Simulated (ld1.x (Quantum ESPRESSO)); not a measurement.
## Building the ultrasoft potential for ytterbium (PBE, scalar-relativistic).

ytterbium, ultrasoft, made with ld1.x (Quantum ESPRESSO) 7.5 (PBE, scalar-relativistic). Core [Kr] 4d10 4f14, reference 5s2 5p6 5d0 6s0 6p0 (charge +2). Waves: 5s (bound): rcut 1.55, rcutus 1.85 bohr; 6s (bound, empty): rcut 1.55, rcutus 1.85 bohr; 5p (bound): rcut 2.10, rcutus 2.25 bohr; 6p (bound, empty): rcut 2.10, rcutus 2.25 bohr; 5d (bound, empty): rcut 2.30, rcutus 2.65 bohr; 5d channel at 0.25 Ry: rcut 2.30, rcutus 2.65 bohr. Local part: all-electron potential smoothed inside 1.70 bohr (lloc = -2). Core correction: none. Augmentation charge: PSQ, inside the norm-conserving radii.

All-electron outer shells of the reference configuration (PBE, scalar-relativistic, ld1.x):

| shell | level (eV) | outermost node (bohr) | outermost maximum (bohr) |
| --- | --- | --- | --- |
| 5s | -69.72 | 0.58 | 1.07 |
| 5p | -42.15 | 0.62 | 1.24 |
| 4f | -17.63 | – | 0.49 |
| 6s | -15.26 | 1.45 | 2.90 |
| 5d | -13.38 | 0.70 | 1.85 |
| 6p | -10.45 | 1.75 | 3.58 |

What the tests gave:

```json
{
  "Ghost test": "ghost state, extra bound levels that the all-electron valence spectrum of the same l lacks: d at -7.1 eV (p not tested); a true bound ghost makes a file unfit for plane-wave use (spherical-Bessel basis up to 400 Ry, 20 bohr box)",
  "Configuration tests": "test run stopped at test 1 of 7 (negative rho)",
  "Lowest eigenvalue of the overlap operator": "-1.16 (p channel); it is negative, so in a basis up to 400 Ry S is not positive definite and the file is unfit for use",
  "Density cutoff estimated by the generator": "147 Ry"
}
```

Note: ghost state, extra bound levels that the all-electron valence spectrum of the same l lacks: d at -7.1 eV (p not tested). A true bound ghost makes a file unfit for plane-wave use. Its overlap operator is not positive definite in a basis up to 400 Ry (lowest eigenvalue p -1.16), so the file is unfit for use: the generalised eigenproblem breaks down once the basis is large enough, and its test numbers describe a broken file.

Generation and tests took about 1.2 s on one core of a shared server CPU.
